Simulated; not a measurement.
Values are calculated unless marked as measured or tabulated.
Pa LXXIII, 19 electrons, occupied as [Ar] 3d1.

Level of theory: scalar-relativistic Kohn-Sham, r2SCAN, spin-polarised, spherical densities, finite nucleus; open shells are filled with parallel spins first (spin-orbit coupling, left out, can overturn this in heavy ions); meta-GGA in the generalised Kohn-Sham scheme; Fermi nuclear charge, rms radius 5.6995 fm (a radial shooting solver on a logarithmic mesh with Libxc functionals).

Energy parts (eV):
total: -573353.32
kinetic: 694930.03
electron-nucleus: -1317990.55
Hartree: 56241.47
exchange-correlation: -6534.26

Orbitals (lengths in bohr, moments of r in powers of bohr):
| orbital | occ. | eigenvalue (eV) | <r^4> |
|---|---|---|---|
| 1s up | 1 | -119052.8 | 2.077e-07 |
| 1s down | 1 | -119052.8 | 2.077e-07 |
| 2s up | 1 | -26956.86 | 0.00002755 |
| 2s down | 1 | -26947.18 | 0.00002752 |
| 2p up | 3 | -23481.95 | 0.00002445 |
| 2p down | 3 | -23473.75 | 0.00002441 |
| 3s up | 1 | -10504.90 | 0.0007934 |
| 3s down | 1 | -10493.18 | 0.0007952 |
| 3p up | 3 | -9503.435 | 0.0008738 |
| 3p down | 3 | -9491.846 | 0.0008761 |
| 3d up | 1 | -8765.862 | 0.0006014 |
| 3d down | 0 | -8750.619 | 0.0006037 |
| 4s up | 0 | -5443.161 | 0.009370 |
| 4s down | 0 | -5434.665 | 0.009385 |
| 4p up | 0 | -5045.899 | 0.01078 |
| 4p down | 0 | -5036.820 | 0.01080 |

The highest occupied level is 3d up at -8765.9 eV. The spin density at the nucleus is -46.8 e/bohr^3 (1s -7.1, 2s -280.2, 3s 240.4).

The run behind this took 0.17 s (wall time) on one thread (processor not recorded).
